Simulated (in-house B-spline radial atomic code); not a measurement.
Response and correlation along the 10-electron series, closed shell [He] 2s2 2p6; the second-order energy is extrapolated in partial waves. Computed with a B-spline radial code for spherical atoms: relativistic RPA and second-order many-body perturbation theory on Dirac-Hartree-Fock.

For ions that NIST doesn't list, the configuration is carried over from the isoelectronic series.

```csv
ion,Z,dipole polarisability (bohr³),quadrupole polarisability (bohr⁵),ratio of RPA to uncoupled dipole,second order correlation energy (Eh),C6 of two such ions (Eh bohr⁶)
Lr93+,103,9.316e-06,3.3938e-08,1.0036,-0.51898,5.2594e-08
Rf94+,104,?,?,?,?,?
Db95+,105,8.4929e-06,2.9296e-08,1.0036,-0.52716,4.5507e-08
Sg96+,106,8.1144e-06,2.7242e-08,1.0037,-0.53155,4.2366e-08
Bh97+,107,7.7563e-06,2.5347e-08,1.0037,-0.53615,3.9465e-08
Hs98+,108,7.4173e-06,2.3597e-08,1.0037,-0.54103,3.6784e-08
Mt99+,109,7.0964e-06,2.1982e-08,1.0038,-0.54606,3.4305e-08
Ds100+,110,6.7925e-06,2.0489e-08,1.0038,-0.55137,3.2012e-08
Rg101+,111,6.5045e-06,1.9107e-08,1.0038,-0.55705,2.9888e-08
Cn102+,112,6.2317e-06,1.783e-08,1.0039,-0.56303,2.7923e-08
Fl104+,114,?,?,?,?,?
Mc105+,115,5.4957e-06,1.4539e-08,1.004,-0.58311,2.2848e-08
Lv106+,116,?,?,?,?,?
Ts107+,117,5.0664e-06,1.2728e-08,1.0041,-0.59872,2.0049e-08
Og108+,118,4.8683e-06,1.1921e-08,1.0041,-0.60747,1.8799e-08
```

Question: Fill in the row of Rf94+.

Answer: dipole polarisability (bohr³): 8.893e-06; quadrupole polarisability (bohr⁵): 3.1523e-08; ratio of RPA to uncoupled dipole: 1.0036; second order correlation energy (Eh): -0.52297; C6 of two such ions (Eh bohr⁶): 4.8908e-08.

Question: Fill in the row of Fl104+.

Answer: dipole polarisability (bohr³): 5.728e-06; quadrupole polarisability (bohr⁵): 1.5553e-08; ratio of RPA to uncoupled dipole: 1.0039; second order correlation energy (Eh): -0.57599; C6 of two such ions (Eh bohr⁶): 2.4413e-08.

Question: Fill in the row of Lv106+.

Answer: dipole polarisability (bohr³): 5.2754e-06; quadrupole polarisability (bohr⁵): 1.3599e-08; ratio of RPA to uncoupled dipole: 1.004; second order correlation energy (Eh): -0.59069; C6 of two such ions (Eh bohr⁶): 2.1396e-08.

Question: How fast does the dipole polarisability fall along the series?

Answer: From 9.316e-06 to 4.868e-06 bohr³; a fit of its logarithm against log Z from Z = 103 to 118 has slope -4.78.

Run times: 15 timed runs behind this took 0.5 to 2.7 s of wall time each (median 0.8 s), on one thread (processor not recorded).
